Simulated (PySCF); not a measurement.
Isomers of C3H12N2Si3.

All values: PBE0/pcSseg-1 (PySCF) at GFN2-xTB geometries, gas phase, one conformer each.

Question: Rank by HOMO energy, highest first.
A. `[CH3:1][Si@:2]([C:3]#[N:4])([CH2:5][SiH3:6])[NH:7][SiH3:8]` with C1–Si2–C5–Si6 -63°, C1–Si2–N7–Si8 179°
B. `[CH2:1]=[CH:2][Si@@H:3]([N:4]=[CH2:5])[N:6]([SiH3:7])[SiH3:8]` with C1–C2–Si3–N4 10°, C2–Si3–N4–C5 125°, C2–Si3–N6–Si7 -1°
C. `[CH3:1][NH:2][Si@@H:3]([C:4]#[N:5])[SiH2:6][CH2:7][SiH3:8]` with C1–N2–Si3–C4 -78°, N2–Si3–Si6–C7 52°, Si3–Si6–C7–Si8 63°
D. `[CH3:1][C:2]#[C:3][SiH2:4][N:5]([SiH3:6])[SiH2:7][NH2:8]` with C3–Si4–N5–Si6 -111°, Si4–N5–Si7–N8 -72°, N5–Si7–N8–H 38° and 175°
E. `[CH3:1][SiH2:2][N:3]([SiH3:4])[SiH2:5][CH2:6][C:7]#[N:8]` with C1–Si2–N3–Si4 -103°, Si2–N3–Si5–C6 43°, N3–Si5–C6–C7 -80°

Answer: B (-6.90 eV), D (-7.16 eV), C (-7.36 eV), E (-7.66 eV), A (-7.87 eV).

Question: Rank by the lowest IAO charge on any atom, lowest value first.
A. `[CH3:1][SiH2:2][N:3]([SiH3:4])[SiH2:5][CH2:6][C:7]#[N:8]` with C1–Si2–N3–Si4 -103°, Si2–N3–Si5–C6 43°, N3–Si5–C6–C7 -80°
B. `[N:1]#[C:2][C@@H:3]([SiH3:4])[CH2:5][N:6]([SiH3:7])[SiH3:8]` with C2–C3–C5–N6 62°, C3–C5–N6–Si7 -94°
C. `[CH3:1][NH:2][Si:3]([SiH3:4])([SiH3:5])[CH2:6][C:7]#[N:8]` with C1–N2–Si3–Si4 46°, N2–Si3–C6–C7 -171°
D. `[H]/[N:1]=[CH:2]\[C@H:3]1[CH2:4][SiH2:5][NH:6][SiH2:7][SiH2:8]1` with N1–C2–C3–C4 145°, C2–C3–C4–Si5 -168°, C3–C4–Si5–N6 -58°, C4–Si5–N6–Si7 30°, Si5–N6–Si7–Si8 -18°
E. `[CH3:1][NH:2][Si@@H:3]([C:4]#[N:5])[SiH2:6][CH2:7][SiH3:8]` with C1–N2–Si3–C4 -78°, N2–Si3–Si6–C7 52°, Si3–Si6–C7–Si8 63°
F. `[CH2:1]=[CH:2][Si@@H:3]([N:4]=[CH2:5])[N:6]([SiH3:7])[SiH3:8]` with C1–C2–Si3–N4 10°, C2–Si3–N4–C5 125°, C2–Si3–N6–Si7 -1°

Answer: F (-1.047 e), A (-1.026 e), D (-0.936 e), E (-0.809 e), B (-0.771 e), C (-0.659 e).

Question: Rank by dipole moment, lowest first.
A. `[CH3:1][NH:2][Si@@H:3]([C:4]#[N:5])[SiH2:6][CH2:7][SiH3:8]` with C1–N2–Si3–C4 -78°, N2–Si3–Si6–C7 52°, Si3–Si6–C7–Si8 63°
B. `[N:1]#[C:2][CH2:3][CH2:4][SiH2:5][N:6]([SiH3:7])[SiH3:8]` with C2–C3–C4–Si5 -66°, C3–C4–Si5–N6 -49°, C4–Si5–N6–Si7 113°
C. `[CH3:1][NH:2][Si:3]([SiH3:4])([SiH3:5])[CH2:6][C:7]#[N:8]` with C1–N2–Si3–Si4 46°, N2–Si3–C6–C7 -171°
D. `[CH3:1][C:2]#[C:3][SiH2:4][N:5]([SiH3:6])[SiH2:7][NH2:8]` with C3–Si4–N5–Si6 -111°, Si4–N5–Si7–N8 -72°, N5–Si7–N8–H 38° and 175°
E. `[H]/[N:1]=[CH:2]\[C@H:3]1[CH2:4][SiH2:5][NH:6][SiH2:7][SiH2:8]1` with N1–C2–C3–C4 145°, C2–C3–C4–Si5 -168°, C3–C4–Si5–N6 -58°, C4–Si5–N6–Si7 30°, Si5–N6–Si7–Si8 -18°
F. `[CH3:1][N:2]([CH3:3])[Si@@H:4]([C:5]#[N:6])[SiH2:7][SiH3:8]` with C1–N2–Si4–C5 50°, N2–Si4–Si7–Si8 -65°

Answer: D (2.59 D), E (2.83 D), B (3.70 D), F (4.00 D), A (4.44 D), C (5.21 D).

All values together:

```
                             SMILES  μ (D)  HOMO (eV)  LUMO (eV)  lowest IAO charge (e)  highest IAO charge (e)  lowest Hirshfeld charge (e)  highest Hirshfeld charge (e)
       CC[Si@H](C#N)N([SiH3])[SiH3]   3.80      -7.84      -0.70             -1.033 (N)             +1.018 (Si)                   -0.347 (N)                   +0.427 (Si)
         N#CCC[SiH2]N([SiH3])[SiH3]   3.70      -7.60      -0.28             -1.040 (N)             +0.875 (Si)                   -0.345 (N)                   +0.371 (Si)
     C=C[Si@@H](N=C)N([SiH3])[SiH3]   1.21      -6.90      -0.79             -1.047 (N)             +1.105 (Si)                   -0.349 (N)                   +0.401 (Si)
         C[SiH2]N([SiH3])[SiH2]CC#N   3.20      -7.66      -0.13             -1.026 (N)             +0.906 (Si)                   -0.345 (N)                   +0.386 (Si)
  N#C[C@@H]([SiH3])CN([SiH3])[SiH3]   3.63      -7.22      -0.16             -0.771 (N)             +0.732 (Si)                   -0.259 (N)                   +0.346 (Si)
         CC#C[SiH2]N([SiH3])[SiH2]N   2.59      -7.16      -0.25             -1.036 (N)             +1.007 (Si)                   -0.343 (N)                   +0.388 (Si)
        CN[Si@@H](C#N)[SiH2]C[SiH3]   4.44      -7.36      -0.89             -0.809 (C)             +0.725 (Si)                   -0.242 (C)                   +0.334 (Si)
         CN[Si]([SiH3])([SiH3])CC#N   5.21      -6.99      -0.84             -0.659 (N)             +0.628 (Si)                   -0.244 (N)                   +0.264 (Si)
        C[Si@](C#N)(C[SiH3])N[SiH3]   3.79      -7.87      -0.28             -0.937 (N)             +1.162 (Si)                   -0.325 (N)                   +0.457 (Si)
[H]/N=C\[C@H]1C[SiH2]N[SiH2][SiH2]1   2.83      -7.17      -0.78             -0.936 (N)             +0.897 (Si)                   -0.333 (N)                   +0.372 (Si)
      CN(C)[Si@@H](C#N)[SiH2][SiH3]   4.00      -6.81      -1.06             -0.496 (N)             +0.747 (Si)                   -0.212 (N)                   +0.335 (Si)
         NCC#C[SiH2]N([SiH3])[SiH3]   0.28      -7.22      -0.53             -1.029 (N)             +0.895 (Si)                   -0.343 (N)                   +0.379 (Si)
```

Conformers: `[CH3:1][CH2:2][Si@H:3]([C:4]#[N:5])[N:6]([SiH3:7])[SiH3:8]` with C1–C2–Si3–C4 -57°, C2–Si3–N6–Si7 -15°; `[N:1]#[C:2][CH2:3][CH2:4][SiH2:5][N:6]([SiH3:7])[SiH3:8]` with C2–C3–C4–Si5 -66°, C3–C4–Si5–N6 -49°, C4–Si5–N6–Si7 113°; `[CH2:1]=[CH:2][Si@@H:3]([N:4]=[CH2:5])[N:6]([SiH3:7])[SiH3:8]` with C1–C2–Si3–N4 10°, C2–Si3–N4–C5 125°, C2–Si3–N6–Si7 -1°; `[CH3:1][SiH2:2][N:3]([SiH3:4])[SiH2:5][CH2:6][C:7]#[N:8]` with C1–Si2–N3–Si4 -103°, Si2–N3–Si5–C6 43°, N3–Si5–C6–C7 -80°; `[N:1]#[C:2][C@@H:3]([SiH3:4])[CH2:5][N:6]([SiH3:7])[SiH3:8]` with C2–C3–C5–N6 62°, C3–C5–N6–Si7 -94°; `[CH3:1][C:2]#[C:3][SiH2:4][N:5]([SiH3:6])[SiH2:7][NH2:8]` with C3–Si4–N5–Si6 -111°, Si4–N5–Si7–N8 -72°, N5–Si7–N8–H 38° and 175°; `[CH3:1][NH:2][Si@@H:3]([C:4]#[N:5])[SiH2:6][CH2:7][SiH3:8]` with C1–N2–Si3–C4 -78°, N2–Si3–Si6–C7 52°, Si3–Si6–C7–Si8 63°; `[CH3:1][NH:2][Si:3]([SiH3:4])([SiH3:5])[CH2:6][C:7]#[N:8]` with C1–N2–Si3–Si4 46°, N2–Si3–C6–C7 -171°; `[CH3:1][Si@:2]([C:3]#[N:4])([CH2:5][SiH3:6])[NH:7][SiH3:8]` with C1–Si2–C5–Si6 -63°, C1–Si2–N7–Si8 179°; `[H]/[N:1]=[CH:2]\[C@H:3]1[CH2:4][SiH2:5][NH:6][SiH2:7][SiH2:8]1` with N1–C2–C3–C4 145°, C2–C3–C4–Si5 -168°, C3–C4–Si5–N6 -58°, C4–Si5–N6–Si7 30°, Si5–N6–Si7–Si8 -18°; `[CH3:1][N:2]([CH3:3])[Si@@H:4]([C:5]#[N:6])[SiH2:7][SiH3:8]` with C1–N2–Si4–C5 50°, N2–Si4–Si7–Si8 -65°; `[NH2:1][CH2:2][C:3]#[C:4][SiH2:5][N:6]([SiH3:7])[SiH3:8]` with H–N1–C2–C3 61° and -57°, C4–Si5–N6–Si7 151°.

Time and hardware: 12 timed runs behind this (PBE0/pcSseg-1 NMR shielding; inputs of 20 atoms) took 44 s to 3.1 min of wall time each (median 1.7 min), on one thread of various Arm Neoverse and Intel Xeon processors. The hosts were shared with other jobs, which can slow a run.
